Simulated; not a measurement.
Au(CO)(CN) (AuC2NO), 5 atoms. Hardware: 4 threads of AMD EPYC 7B13 on a shared host.

In the def2 sets Au takes a core potential; there is no spin–orbit coupling.

(1) How many basis functions does each of these runs have, and roughly what does it cost? PBE with 50 % exact exchange/def2-TZVP, charge 0 singlet, energy, from earlier orbitals; PBE0-D4/def2-SVP, charge 1 doublet at the geometry of the charge 0 singlet, energy with a search over starts; PBE with 10 % exact exchange/def2-TZVP, charge 0 singlet, energy, from earlier orbitals; r2SCAN0-D4/def2-TZVP, charge 0 singlet, energy, from earlier orbitals; PBE-D4/def2-TZVP, charge 1 doublet at the geometry of the charge 0 singlet, energy, from earlier orbitals; PBE with 35 % exact exchange/def2-TZVP, charge 0 singlet, energy, from earlier orbitals; r2SCAN-D4/def2-TZVP, charge 1 doublet at the geometry of the charge 0 singlet, energy, from earlier orbitals; PBE0-D4/def2-TZVP, charge 0 singlet, energy and forces, from earlier orbitals; B3LYP-D4/def2-TZVP, charge 0 singlet, energy, from earlier orbitals; r2SCAN-D4/def2-TZVP, charge 0 singlet, energy, from earlier orbitals; PBE with 15 % exact exchange/def2-TZVP, charge 0 singlet, energy, from earlier orbitals; LC-ωPBE/def2-TZVP, charge 0 singlet, energy, from earlier orbitals.

Answers

(1) Other jobs shared the machine, so times can vary by a factor of up to 3. A dash marks memory too small to be measured apart from the calling script's.

```json
{"run": "PBE with 15 % exact exchange/def2-TZVP, charge 0 singlet, energy, from earlier orbitals", "functions": "164", "fitting or Cholesky vectors": "1027", "wall time": "1.1 s", "peak host memory (GiB)": "–"}
{"run": "PBE with 10 % exact exchange/def2-TZVP, charge 0 singlet, energy, from earlier orbitals", "functions": "164", "fitting or Cholesky vectors": "1024", "wall time": "1.1 s", "peak host memory (GiB)": "–"}
{"run": "B3LYP-D4/def2-TZVP, charge 0 singlet, energy, from earlier orbitals", "functions": "164", "fitting or Cholesky vectors": "1056", "wall time": "1.2 s", "peak host memory (GiB)": "–"}
{"run": "LC-ωPBE/def2-TZVP, charge 0 singlet, energy, from earlier orbitals", "functions": "164", "fitting or Cholesky vectors": "1024", "wall time": "1.3 s", "peak host memory (GiB)": "–"}
{"run": "PBE with 35 % exact exchange/def2-TZVP, charge 0 singlet, energy, from earlier orbitals", "functions": "164", "fitting or Cholesky vectors": "1176", "wall time": "1.3 s", "peak host memory (GiB)": "–"}
{"run": "PBE with 50 % exact exchange/def2-TZVP, charge 0 singlet, energy, from earlier orbitals", "functions": "164", "fitting or Cholesky vectors": "1268", "wall time": "1.3 s", "peak host memory (GiB)": "–"}
{"run": "PBE0-D4/def2-TZVP, charge 0 singlet, energy and forces, from earlier orbitals", "functions": "164", "fitting or Cholesky vectors": "1077", "wall time": "1.6 s", "peak host memory (GiB)": "–"}
{"run": "r2SCAN-D4/def2-TZVP, charge 0 singlet, energy, from earlier orbitals", "functions": "164", "fitting or Cholesky vectors": "1024", "wall time": "1.8 s", "peak host memory (GiB)": "–"}
{"run": "r2SCAN0-D4/def2-TZVP, charge 0 singlet, energy, from earlier orbitals", "functions": "164", "fitting or Cholesky vectors": "1077", "wall time": "2.1 s", "peak host memory (GiB)": "–"}
{"run": "PBE-D4/def2-TZVP, charge 1 doublet at the geometry of the charge 0 singlet, energy, from earlier orbitals", "functions": "164", "fitting or Cholesky vectors": "1024", "wall time": "5.5 s", "peak host memory (GiB)": "–"}
{"run": "r2SCAN-D4/def2-TZVP, charge 1 doublet at the geometry of the charge 0 singlet, energy, from earlier orbitals", "functions": "164", "fitting or Cholesky vectors": "1024", "wall time": "22 s", "peak host memory (GiB)": "–"}
{"run": "PBE0-D4/def2-SVP, charge 1 doublet at the geometry of the charge 0 singlet, energy with a search over starts", "functions": "88", "fitting or Cholesky vectors": "888", "wall time": "44 s", "peak host memory (GiB)": "–"}
```
